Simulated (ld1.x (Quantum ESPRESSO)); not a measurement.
## Logarithmic derivatives: fermium (Fm), TM

* Element: Fm (Z = 100)
* Generator: ld1.x (Quantum ESPRESSO) 7.5
* Type: norm-conserving Troullier–Martins (Kleinman–Bylander form)
* Functional: PW91
* Relativity: scalar-relativistic
* Frozen core: [Rn]
* Valence charge: 14
* Reference configuration: 5f11 6d1 7s2 7p0
* Partial waves: 7s (bound): rc 2.55 bohr; 7p (bound, empty): rc 4.20 bohr; 6d (bound): rc 3.20 bohr; 5f (bound): rc 1.25 bohr
* Local potential: all-electron potential smoothed inside 2.65 bohr (lloc = -2)
* Core correction: Bessel-smoothed model core inside 1.00 bohr

The phase is arctan(r·u′/u) with u = r·R(r), unwrapped; energies in Ry, scanned from -3 to 5 Ry. A pole is an energy at which the radial function vanishes at the test radius. The pseudo phase is shifted by a multiple of π to meet the all-electron one at the reference energy, and phase errors are pseudo minus all-electron; the curves can meet again beyond the range given. Levels narrower than the energy grid can be missing from the lists of poles. n/a: not evaluated, since a narrow level or a reset projector energy made the automatic matching unsafe.

Task: For each channel, where are the poles, and over which energies does the pseudopotential scatter like the atom?

Result:

```tsv
channel	radius (bohr)	reference energy (Ry)	poles, all-electron	poles, pseudo	unbroken range about the reference energy with phases within 0.05 rad	phase error 1 Ry above the reference energy (rad)
s	4.54	-0.36	-0.05, 2.58	-0.06, 0.67, 2.83	below 0.3	-2.728
p	4.54	-0.08	0.71, 3.71	0.57, 1.38, 4.20	n/a	n/a
d	4.54	-0.12	0.03, 2.00	0.03, 2.01	below 3.2	+0.025
f	4.54	-0.72	1.49, 4.00	1.59, 4.54	below 0.5	+0.009
```

Phases in the p channel:

| E (Ry) | all-electron | pseudo |
| --- | --- | --- |
| -3.00 | 1.437 | -1.704 |
| -2.52 | 1.423 | -1.718 |
| -2.04 | -1.717 | -1.737 |
| -1.56 | -1.763 | -1.766 |
| -1.08 | -1.814 | -1.816 |
| -0.60 | -1.938 | -1.941 |
| -0.12 | -2.812 | -2.812 |
| 0.36 | -4.542 | -4.566 |
| 0.84 | -4.749 | -4.994 |
| 1.32 | -4.883 | -7.834 |
| 1.80 | -5.251 | -7.969 |
| 2.28 | -7.361 | -8.203 |
| 2.76 | -7.711 | -10.289 |
| 3.24 | -7.803 | -10.837 |
| 3.72 | -7.855 | -10.940 |
| 4.20 | -7.898 | -10.995 |
| 4.68 | -7.952 | -11.043 |

Cost: the run behind this needed 2 s (wall time) on one thread (processor not recorded).
